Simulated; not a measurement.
Trial structure: Boroxine (intended: SMILES B1OBOBO1), positions of B5 and O6 exchanged.

```xyz
9

B     -0.6285     1.1797     0.2559
O     -1.3386     0.0182     0.2349
B     -0.7126    -1.1599    -0.0290
O      0.6304    -1.1787    -0.2421
B      0.7119     1.1596     0.0247
O      1.3440    -0.0211    -0.2176
H     -1.1714     2.1934     0.4714
H     -1.3299    -2.1536    -0.0787
H      2.4947    -0.0375    -0.4194
```
Charge 0, spin multiplicity 1.

The numbers are results of PBE0/def2-TZVP, restricted as run, not measurements.

After 18 energy evaluations the energy has fallen by 1167.1 kJ/mol and it rearranges, SMILES OB1BOBO1. Against the start: No longer counted as bonds: O4–O6 (1.36 → 2.39 Å). Newly counted as bonds: O4–B5 (2.35 → 1.40 Å), O6–H9 (1.17 → 0.96 Å). The end point (Cs): minimum.

Final geometry:
```xyz
9

B     -0.7497     1.0790     0.2608
O     -1.6173     0.0070     0.2453
B     -0.9078    -1.1621    -0.0219
O      0.4467    -1.0244    -0.2078
B      0.7705     0.3334    -0.0709
O      2.0364     0.7629    -0.2033
H     -1.1818     2.1706     0.4758
H     -1.4543    -2.2171    -0.0836
H      2.6572     0.0506    -0.3942
```

Another start of this set ends 181.5 kJ/mol lower at this level (the intended structure, SMILES B1OBOBO1; D3h). Bonds are judged by distance (1.2 times the sum of covalent radii, 1.32 for bridging hydrogen, 1.5 where pieces are held stiffly; atoms across a flat four-ring of two O, N, S or halogen bridges, and doubly bridged s-block atoms, are not joined).
